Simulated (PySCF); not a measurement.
## Field gradients at the hydrogen positions

Species: C2H8O4Si2.
Z-matrix (Å and degrees, GFN2-xTB geometry), rows numbered from 1:
```
O 
Si  1  1.6058
O   2  1.6360  1  115.53
C   3  1.3938  2  111.90  1  -135.47
C   4  1.5516  3  108.51  2     6.35
O   5  1.3737  4  109.14  3  -113.50
Si  6  1.6329  5  125.42  4   142.68
O   5  1.3820  4  108.16  3     8.65
H   1  0.9558  2  122.53  3    55.29
H   2  1.4440  1  104.35  3   125.99
H   4  1.0930  3  108.88  2   127.95
H   4  1.0933  3  110.03  2  -111.85
H   5  1.1022  4  111.44  3   126.83
H   7  1.4563  6   96.76  5   175.06
H   7  1.4628  6  112.46  5   -66.46
H   7  1.4641  6  111.15  5    56.60
```

Level: PBE0/pcSseg-1 (PySCF, non-relativistic); Q(2H) = 0.00286 b; rigid geometry, the same for H and D, with no vibrational averaging.

Question: Rank these positions by the coupling χzz of a deuteron there, largest first.
A. H11 (methylene hydrogen)
B. H10 (Si–H hydrogen)
C. H13 (methine hydrogen)
D. H9 (hydroxyl hydrogen)
E. H15 (Si–H hydrogen)

Answer: D (337 kHz), A (198 kHz), C (183 kHz), B (114 kHz), E (107 kHz).

Question: What are Vzz, η and χzz (234.96 MHz × Q × Vzz) at all hydrogens?

Answer: 
```csv
atom,bonded to,bond length (Å),Vzz (au),η,χzz (kHz)
H9,O1,0.956,0.5020,0.05,337
H10,Si2,1.444,0.1700,0.01,114
H11,C4,1.093,0.2940,0.05,198
H12,C4,1.093,0.2900,0.06,195
H13,C5,1.102,0.2717,0.02,183
H14,Si7,1.456,0.1661,0.01,112
H15,Si7,1.463,0.1596,0.05,107
H16,Si7,1.464,0.1590,0.04,107
```

Question: Average by the element that carries the hydrogen.

Answer: on O: 337 kHz over 1 position, mean bond length 0.956 Å; on Si: 110 kHz over 4 positions, mean bond length 1.457 Å; on C: 192 kHz over 3 positions, mean bond length 1.096 Å.

One conformer (not necessarily the lowest) at the GFN2-xTB geometry, without solvent, vibrations or thermal averaging. GFN2-xTB bond lengths can be off by several hundredths of an ångström, more for odd bonds, and the gradients follow them. A larger basis could move these couplings by a tenth or more.

The run behind these numbers computed NMR shieldings as well. On Arm Neoverse N1, one thread, no GPU, on a shared host, this took 56 s wall and 0.85 GiB of memory at its peak.
